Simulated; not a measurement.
Relaxation of FH3OSi2 (drawn as F[Si]O[SiH3]; pre-relaxed with B3LYP (VWN5)/def2-TZVP). Method: frozen-core MP2/def2-TZVP, restricted as run.

Input:
```yaml
crystal:
  periodic: [false, false, false]
  atoms:
    - { symbol: O, position_ang: [0.422785, -0.776303, -0.047942] }
    - { symbol: Si, position_ang: [2.018429, -1.012027, -0.309842] }
    - { symbol: F, position_ang: [2.578631, 0.506075, -0.447896] }
    - { symbol: Si, position_ang: [-0.949744, 0.13082, 0.15553] }
    - { symbol: H, position_ang: [-1.948119, -0.311862, -0.841495] }
    - { symbol: H, position_ang: [-1.464208, -0.105637, 1.52173] }
    - { symbol: H, position_ang: [-0.657774, 1.568933, -0.030085] }
basis:
  gaussian: { orbitals: def2-TZVP }
correlation:
  method: mp2
scf:
  omitted_lower_state_checks: [cluster_reference, increment]
magnetization:
  spin_polarized: false
relax:
  f_tol: 0.004
  max_steps: 150
  escape_saddle: false
```

Output:

```
[...]
12 core orbitals not correlated
reference -20521.37680085 eV, -754.1466875425 hartree; 12, 12 occupied and 130, 130 virtual orbitals, 1094 factors
densities: 0.54 GiB planned
second order -18.88619969 eV of doubles, -0.00000000 eV of singles
the calculation of the forces begins
relax step   2: F+E_penalty+E_count = -20540.26300054 eV  Δ(F+E_penalty+E_count) = -1.157e-3 eV  max|allowed force component| = 1.431e-1 eV/Å  Δτ_max = 0.0051 Å  (60 SCF iters, accepted)
these checks for a lower state are left out or cut short: starts, cluster_reference, orbital_swaps, neighbouring_geometries, increment
integrals: 0.16 GiB planned
1094 factors; integrals over basis functions are off by at most 3.3e-4 eV
mean field: 0.54 GiB planned
mean field evaluation 32: about -20520.9494 eV, gradient 1.2e-2 eV
mean field -20521.38058745 eV, -754.1468266975 hartree, gradient 1.6e-6 eV, S^2 0.000000; 0 other end points of the search recorded, 0 dependent functions left out
12 core orbitals not correlated
reference -20521.38058745 eV, -754.1468266975 hartree; 12, 12 occupied and 130, 130 virtual orbitals, 1094 factors
densities: 0.54 GiB planned
second order -18.88307140 eV of doubles, -0.00000000 eV of singles
the calculation of the forces begins
relax step   3: F+E_penalty+E_count = -20540.26365885 eV  Δ(F+E_penalty+E_count) = -6.583e-4 eV  max|allowed force component| = 5.598e-2 eV/Å  Δτ_max = 0.0080 Å  (61 SCF iters, accepted)
these checks for a lower state are left out or cut short: starts, cluster_reference, orbital_swaps, neighbouring_geometries, increment
integrals: 0.16 GiB planned
1094 factors; integrals over basis functions are off by at most 3.3e-4 eV
mean field: 0.54 GiB planned
mean field -20521.38109885 eV, -754.1468454910 hartree, gradient 1.7e-6 eV, S^2 0.000000; 0 other end points of the search recorded, 0 dependent functions left out
12 core orbitals not correlated
reference -20521.38109885 eV, -754.1468454910 hartree; 12, 12 occupied and 130, 130 virtual orbitals, 1094 factors
densities: 0.54 GiB planned
second order -18.88296084 eV of doubles, -0.00000000 eV of singles
the calculation of the forces begins
relax step   4: F+E_penalty+E_count = -20540.26405969 eV  Δ(F+E_penalty+E_count) = -4.008e-4 eV  max|allowed force component| = 4.916e-2 eV/Å  Δτ_max = 0.0097 Å  (61 SCF iters, accepted)
these checks for a lower state are left out or cut short: starts, cluster_reference, orbital_swaps, neighbouring_geometries, increment
integrals: 0.16 GiB planned
1094 factors; integrals over basis functions are off by at most 3.3e-4 eV
mean field: 0.54 GiB planned
mean field evaluation 64: about -20521.3773 eV, gradient 6.3e-7 eV
mean field -20521.37731841 eV, -754.1467065624 hartree, gradient 1.7e-6 eV, S^2 0.000000; 0 other end points of the search recorded, 0 dependent functions left out
12 core orbitals not correlated
reference -20521.37731841 eV, -754.1467065624 hartree; 12, 12 occupied and 130, 130 virtual orbitals, 1094 factors
densities: 0.54 GiB planned
second order -18.88808927 eV of doubles, -0.00000000 eV of singles
the calculation of the forces begins
relax step   5: F+E_penalty+E_count = -20540.26540767 eV  Δ(F+E_penalty+E_count) = -1.348e-3 eV  max|allowed force component| = 1.149e-1 eV/Å  Δτ_max = 0.0494 Å  (60 SCF iters, accepted)
these checks for a lower state are left out or cut short: starts, cluster_reference, orbital_swaps, neighbouring_geometries, increment
integrals: 0.16 GiB planned
1094 factors; integrals over basis functions are off by at most 3.3e-4 eV
mean field: 0.54 GiB planned
mean field -20521.37233826 eV, -754.1465235453 hartree, gradient 1.8e-6 eV, S^2 0.000000; 0 other end points of the search recorded, 0 dependent functions left out
12 core orbitals not correlated
reference -20521.37233826 eV, -754.1465235453 hartree; 12, 12 occupied and 130, 130 virtual orbitals, 1094 factors
densities: 0.54 GiB planned
second order -18.89378364 eV of doubles, -0.00000000 eV of singles
the calculation of the forces begins
relax step   6: F+E_penalty+E_count = -20540.26612190 eV  Δ(F+E_penalty+E_count) = -7.142e-4 eV  max|allowed force component| = 6.775e-3 eV/Å  Δτ_max = 0.0281 Å  (61 SCF iters, accepted)
these checks for a lower state are left out or cut short: starts, cluster_reference, orbital_swaps, neighbouring_geometries, increment
integrals: 0.16 GiB planned
1094 factors; integrals over basis functions are off by at most 3.3e-4 eV
mean field: 0.54 GiB planned
mean field -20521.37190924 eV, -754.1465077792 hartree, gradient 1.8e-6 eV, S^2 0.000000; 0 other end points of the search recorded, 0 dependent functions left out
12 core orbitals not correlated
reference -20521.37190924 eV, -754.1465077792 hartree; 12, 12 occupied and 130, 130 virtual orbitals, 1094 factors
densities: 0.54 GiB planned
second order -18.89426008 eV of doubles, -0.00000000 eV of singles
the calculation of the forces begins
relax step   7: F+E_penalty+E_count = -20540.26616933 eV  Δ(F+E_penalty+E_count) = -4.743e-5 eV  max|allowed force component| = 1.671e-3 eV/Å  Δτ_max = 0.0105 Å  (61 SCF iters, accepted)
these checks for a lower state are left out or cut short: starts, cluster_reference, orbital_swaps, neighbouring_geometries, increment
integrals: 0.16 GiB planned
1094 factors; integrals over basis functions are off by at most 3.3e-4 eV
mean field: 0.54 GiB planned
mean field evaluation 96: about -20520.9243 eV, gradient 2.7e0 eV
mean field -20521.37154253 eV, -754.1464943026 hartree, gradient 1.8e-6 eV, S^2 0.000000; 0 other end points of the search recorded, 0 dependent functions left out
12 core orbitals not correlated
reference -20521.37154253 eV, -754.1464943026 hartree; 12, 12 occupied and 130, 130 virtual orbitals, 1094 factors
densities: 0.54 GiB planned
second order -18.89462784 eV of doubles, -0.00000000 eV of singles
the calculation of the forces begins
relax step   8: F+E_penalty+E_count = -20540.26617037 eV  Δ(F+E_penalty+E_count) = -1.040e-6 eV  max|allowed force component| = 3.983e-3 eV/Å  Δτ_max = 0.0061 Å  (61 SCF iters, accepted)
these checks for a lower state are left out or cut short: cluster_reference, increment
integrals: 0.16 GiB planned
1094 factors; integrals over basis functions are off by at most 3.3e-4 eV
mean field: 0.54 GiB planned
mean field evaluation 128: about -20521.3715 eV, gradient 7.1e-2 eV
mean field -20521.37154253 eV, -754.1464943026 hartree, gradient 1.8e-6 eV, S^2 0.000000; 1 other end points of the search recorded, 0 dependent functions left out
12 core orbitals not correlated
reference -20521.37154253 eV, -754.1464943026 hartree; 12, 12 occupied and 130, 130 virtual orbitals, 1094 factors
densities: 0.54 GiB planned
second order -18.89462784 eV of doubles, -0.00000000 eV of singles
the calculation of the forces begins
Total energy: -20540.26617037 eV, -754.8408590685 hartree
Atom 0 at     0.403179    -0.854786    -0.044823 Å, force     0.000959     0.001641    -0.002381 eV/Å
Atom 1 at     2.011909    -0.987159    -0.311387 Å, force     0.000187     0.001288     0.000035 eV/Å
Atom 2 at     2.477857     0.558363    -0.427335 Å, force     0.001590    -0.000310    -0.000022 eV/Å
Atom 3 at    -0.929915     0.119446     0.151873 Å, force    -0.003483    -0.002907     0.003983 eV/Å
Atom 4 at    -1.942079    -0.288127    -0.839204 Å, force    -0.000203     0.000493     0.000161 eV/Å
Atom 5 at    -1.448689    -0.084055     1.516687 Å, force    -0.001622     0.000830    -0.000259 eV/Å
Atom 6 at    -0.572263     1.536317    -0.045811 Å, force     0.002572    -0.001034    -0.001517 eV/Å
Dipole moment:    -0.212408    -0.041113     0.035799 e Å
Checks for a lower state left out: cluster_reference, increment
```

Vibrations at the relaxed geometry, end of the output:

```
Total energy: -20540.26617693 eV, -754.8408593098 hartree
Atom 0 at     0.403179    -0.854786    -0.044824 Å, force     0.000956     0.001640    -0.002380 eV/Å
Atom 1 at     2.011909    -0.987159    -0.311387 Å, force     0.000186     0.001281     0.000035 eV/Å
Atom 2 at     2.477857     0.558363    -0.427335 Å, force     0.001584    -0.000297    -0.000022 eV/Å
Atom 3 at    -0.929915     0.119446     0.151873 Å, force    -0.003489    -0.002925     0.003985 eV/Å
Atom 4 at    -1.942079    -0.288127    -0.839204 Å, force    -0.000203     0.000494     0.000161 eV/Å
Atom 5 at    -1.448689    -0.084055     1.516687 Å, force    -0.001623     0.000830    -0.000258 eV/Å
Atom 6 at    -0.572263     1.536317    -0.045811 Å, force     0.002589    -0.001023    -0.001521 eV/Å
Dipole moment:    -0.212409    -0.041116     0.035799 e Å
Vibrations: -23.30 81.71 122.08 359.78 591.74 739.57 745.32 831.79 989.47 990.21 994.46 1090.46 2312.31 2316.66 2317.20 cm⁻¹, zero-point energy 0.897816 eV
Checks for a lower state left out: cluster_reference, increment
```

Outcome: the intended bonds are there; not proven a minimum (small imaginary modes left: 23i cm⁻¹). Bonds are judged by distance (1.2 times the sum of covalent radii, 1.32 for bridging hydrogen, 1.5 where pieces are held stiffly; atoms across a flat four-ring of two O, N, S or halogen bridges, and doubly bridged s-block atoms, are not joined).
